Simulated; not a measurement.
Reaction (formal exchange of groups at the Si–H bond): `C#C[SiH3]` + `CCC(C)N` → `C#C[SiH2]CC` + `CCN`

Isolated molecules relaxed with PBE0-D4/def2-TZVP; ΔE leaves out vibrations. CBS: MP2 limit from def2 TZ/QZ plus the TZ coupled-cluster correction, frozen cores. DFT in def2-TZVPP. One conformer a species, not always the lowest.

`C#C[SiH3]`:

Cartesian coordinates in Å:
```
C -0.983 1.694 -0.098
C -0.379 0.652 -0.038
Si 0.536 -0.923 0.053
H -1.518 2.615 -0.151
H -0.135 -1.824 1.022
H 0.555 -1.557 -1.287
H 1.925 -0.657 0.499
```

`CCC(C)N`:

```xyz
16

C     0.634    1.484    1.156
C     0.609    0.041    0.686
C    -0.117   -0.171   -0.644
C    -0.022   -1.619   -1.087
N    -1.518    0.227   -0.648
H    -0.373    1.866    1.344
H     1.196    1.591    2.086
H     1.102    2.133    0.410
H     0.132   -0.591    1.447
H     1.637   -0.325    0.585
H     0.383    0.452   -1.399
H    -0.520   -2.274   -0.364
H     1.018   -1.943   -1.163
H    -0.506   -1.757   -2.055
H    -2.035   -0.315    0.037
H    -1.620    1.201   -0.392
```

`C#C[SiH2]CC`:

```xyz
13

C     2.385    0.277   -1.644
C     1.194    0.257   -1.451
Si   -0.604    0.231   -1.116
C    -0.912    0.417    0.721
C    -0.272   -0.683    1.562
H     3.437    0.295   -1.820
H    -1.237    1.338   -1.881
H    -1.141   -1.064   -1.611
H    -1.997    0.441    0.874
H    -0.540    1.401    1.025
H    -0.657   -1.669    1.289
H     0.812   -0.705    1.425
H    -0.469   -0.536    2.627
```

`CCN`:

Z-matrix (Å, degrees):
```
C
C 1 1.521
H 1 1.094 2 110.9
H 1 1.094 2 111.5 3 120.1
H 1 1.094 2 110.9 3 -119.7
N 2 1.454 1 115.8 3 59.8
H 2 1.095 1 109.6 3 -178.0
H 2 1.095 1 109.6 3 -62.3
H 6 1.013 2 110.3 1 -58.7
H 6 1.013 2 110.3 1 58.7
```

Is it downhill or uphill in electronic energy at CCSD(T)/CBS, and by how much? (Estimate.)

The program gave: Downhill: ΔE = -5.7 kcal/mol.

What do these levels give: r2SCAN-D4, PBE0-D4, ωB97X-V, PBE, r2SCAN, HF/def2-TZVPP, SCS-MP2/def2-TZVPP, CCSD(T)/def2-TZVPP, MP2/def2-QZVPP, HF/CBS(def2), MP2/CBS(def2), CCSD/CBS(def2)? (An estimate is asked.)

The program gave: r2SCAN-D4 -6.6, PBE0-D4 -6.8, ωB97X-V -5.8, PBE -7.2, r2SCAN -6.6, HF/def2-TZVPP -6.2, SCS-MP2/def2-TZVPP -5.5, CCSD(T)/def2-TZVPP -5.3, MP2/def2-QZVPP -5.9, HF/CBS(def2) -6.3, MP2/CBS(def2) -6.1, CCSD/CBS(def2) -5.9 kcal/mol.

Largest T1 diagnostic among the species: 0.013.

Wall-clock times of runs on species here (7 to 16 atoms): PBE0-D4/def2-TZVPP single point (4 runs), 0.85 to 3.7 s each; r2SCAN-D4/def2-TZVPP single point (4 runs), 1.5 to 6.5 s each; wB97X-V/def2-TZVPP single point (4 runs), 2.5 to 10 s each; MP2/def2-QZVPP single point (4 runs), 4.9 to 35 s each; PBE0-D4/def2-TZVP vibrational analysis (3 runs), 29 s to 4 min each; CCSD(T)/def2-TZVPP single point (4 runs), 6.5 s to 11 min each. They ran on 2 to 4 threads of Arm Neoverse V2 or Intel Xeon Platinum 8375C (where recorded). Some hosts were shared, and the program was a development build.
